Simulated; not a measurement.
Calculated with an electronic-structure code (gas phase, PBE0-D4/def2-TZVP geometries, no zero-point term in ΔE). CBS: MP2 limit from def2 TZ/QZ plus the TZ coupled-cluster correction, frozen cores. Functionals use def2-TZVPP. B3LYP here is the variant with VWN-RPA as its local correlation; programs differ in this. Elements past krypton have def2 core potentials. For I outer-core shells are correlated without core-valence functions, which leaves a few kJ/mol of doubt a bond. One conformer a species, not always the lowest.

Consider the ligand exchange at the Si–C bond: `[SiH3][C@H]1O[C@@H]1I` + `OBS` → `OBS[SiH3]` + `IC1CO1`.

(1) Is it downhill or uphill in electronic energy at CCSD(T)/CBS, and by how much? (An estimate is asked.)

(2) What do these levels give: B3LYP-D4, HF/def2-QZVPP, MP2/def2-QZVPP, SCS-MP2/def2-QZVPP, MP2/CBS(def2), CCSD/CBS(def2)? (An estimate is asked.)

Largest T1 diagnostic among the species: 0.014.

Results:

(1) The calculation gave: Downhill: ΔE = -59.2 kJ/mol.

(2) The calculation gave: B3LYP-D4 -59.2, HF/def2-QZVPP -59.7, MP2/def2-QZVPP -61.2, SCS-MP2/def2-QZVPP -58.8, MP2/CBS(def2) -62.0, CCSD/CBS(def2) -58.7 kJ/mol.

Wall-clock times of runs on species here (6 to 10 atoms): PBE0-D4/def2-TZVPP single point (4 runs), 0.85 to 3.6 s each on 2 to 4 threads; PBE0-D4/def2-TZVP vibrational analysis (3 runs), 20 s to 2 min each on 2 threads. They ran on Arm Neoverse V1 or Arm Neoverse V2 (where recorded). Some hosts were shared, so the times are rough. The program was a development build.
